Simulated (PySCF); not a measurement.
Static response to an electric field

C₅H₁₁ClSi.
Atom-mapped SMILES: `[CH2:1]=[CH:2][Si@@H:3]([Cl:4])[CH2:5][CH2:6][CH3:7]` (hydrogens: H8, H9 on C1; H10 on C2; H11 on Si3; H12, H13 on C5; H14, H15 on C6; H16, H17, H18 on C7)

Cartesian coordinates in Å at the GFN2-xTB level; atoms count from 1:
```xyz
18
C5H11ClSi angstrom
C      2.7843    1.1218    0.2592
C      2.0981    0.1577    0.8531
Si     1.1672   -1.2189   -0.0383
Cl     1.6086   -2.9805    0.8758
C     -0.7083   -0.9200    0.1118
C     -1.1678    0.3913   -0.5231
C     -2.6647    0.6104   -0.3366
H      3.2876    1.8996    0.8129
H      2.8749    1.1748   -0.8135
H      2.0500    0.1605    1.9370
H      1.5856   -1.3256   -1.4372
H     -1.2558   -1.7456   -0.3483
H     -0.9954   -0.9158    1.1665
H     -0.9333    0.3809   -1.5892
H     -0.6202    1.2242   -0.0766
H     -2.9134    0.6500    0.7220
H     -2.9783    1.5446   -0.7972
H     -3.2280   -0.2030   -0.7898
```

Level: B3LYP/def2-SVPD (PySCF), static field, nuclei fixed, core orbitals frozen in the response. The polarisability tensor in these axes (au):

```
x   108.93   2.27   2.49
y     2.27 109.10  -6.71
z     2.49  -6.71  86.57
```

Question: Diagonalise the tensor; give its mean and Δα, where Δα² is half the sum of the squared differences of the eigenvalues.

Answer: Principal values 84.35, 108.40 and 111.85 au; mean 101.53 au = 15.05 Å³ = 16.74 × 10⁻⁴⁰ C²·m²/J; Δα = 25.94 au (26 % of the mean).

Question: What is the dipole moment, and where does it point?

Answer: (-0.66, 1.92, -0.44) D, 2.08 D in size, pointing from the negative to the positive side. Measured along this direction, the outermost atoms are Cl4 at the negative end and H17 at the positive end.

Question: Give the principal axes and the span of the nuclei along them.

Answer: Largest value along (0.51, 0.84, -0.17), where the nuclei span 5.18 Å; middle along (0.85, -0.46, 0.24), 6.41 Å; least along (-0.12, 0.27, 0.96), 3.57 Å. The strongest response doesn't lie along the longest of the three spans.

Question: What depolarisation ratio follows for Rayleigh scattering of linearly polarised light, taking the static tensor?

Answer: ρ = 3Δα²/(45ᾱ² + 4Δα²) = 2019.1/(463894 + 2692.1) = 0.00433.

Question: Orientational against electronic polarisability at 400 K (dilute gas, rigid molecules)?

Answer: In Gaussian units μ²/3kT = 26.09 Å³ against 15.05 Å³, a ratio of 1.73; the Debye molar polarisation (4π/3)N_A(α + μ²/3kT) is 103.8 cm³/mol, leaving out the vibrational part.

Isolated species at its GFN2-xTB geometry (one conformer only).

The TDDFT B3LYP/def2-SVPD run behind this (18 atoms in its input) took 84 s (wall time) on one thread of Arm Neoverse N1, with a peak memory of 1 GiB. The host was shared, so the time is rough.
